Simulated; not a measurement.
Total energies of Ta(NEt)F3 (C2H5F3NTa) from the program at PBE0-D4/def2-TZVP, gas phase (1 Eh = 27.2114 eV = 2625.5 kJ/mol). The reference geometry is relaxed at PBE-D4/def2-SVP.

| state | geometry | energy (Eh) |
| --- | --- | --- |
| charge 0 singlet | reference | -490.51492 |
| charge 1 doublet | reference | -490.15744 |
| charge 0 triplet | relaxed at PBE-D4/def2-SVP | -490.41361 |
| free Ta atom (quartet) | – | -56.82257 |
| free N atom (quartet) | – | -54.54382 |
| free C atom (triplet) | – | -37.80537 |
| free H atom (doublet) | – | -0.50104 |
| free F atom (doublet) | – | -99.67617 |

In the def2 sets Ta takes a core potential; there is no spin–orbit coupling.

Task: Work out the vertical ionisation energy to the doublet.

Result: E(charge 1 doublet) − E(charge 0 singlet) = -490.15744 − (-490.51492) = 0.35748 Eh = 9.73 eV. For comparison, −ε of the highest occupied level is 7.77 eV at this level, 1.96 eV less.

Task: Which of the charge 0 states is lowest, and how far above it are the others?

Result: The singlet. triplet: -490.41361 − (-490.51492) = 0.10131 Eh = 266.0 kJ/mol.

Task: What is the binding energy per atom against free atoms?

Result: Atoms: 1 × (-56.82257) + 1 × (-54.54382) + 2 × (-37.80537) + 5 × (-0.50104) + 3 × (-99.67617) = -488.51084 Eh. Binding: -488.51084 − (-490.51492) = 2.00408 Eh = 54.53 eV, or 4.54 eV for each of 12 atoms (no zero-point energy, no counterpoise term).

Run times: 3 timed runs behind this (PBE0-D4/def2-TZVP single point; inputs of 12 atoms) took 7 to 26 s of wall time each, on 4 threads of Arm Neoverse V1. Launch command: `dft run in.yaml --threads 4 --pin off --events-out ev --progress --plain --max-ram 8704MiB`. The hosts were shared, so the times are rough. The program was a development build.
